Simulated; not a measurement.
Input:

Input:
```yaml
crystal:
  periodic: [false, false, false]
  atoms:
    - {symbol: Ba, position_ang: [0.00000000, 0.00000000, 0.00000000]}
    - {symbol: Cl, position_ang: [0.00000000, 0.00000000, 2.82146762]}
    - {symbol: Cl, position_ang: [-0.00000000, -0.00000000, -2.82146762]}
basis:
  gaussian:
    orbitals: def2-SVP
hamiltonian:
  xc: {name: PBE0}
magnetization: {spin_polarized: true, initial_magnetization: 2}
```

Question: Predict the final energy.

Answer: -945.29190 Eh (PBE0/def2-SVP, with the def2 effective core potential on Ba). This is the unrestricted triplet of BaCl2 at the fixed linear geometry given, not the closed-shell singlet ground state. The basis has 66 functions.
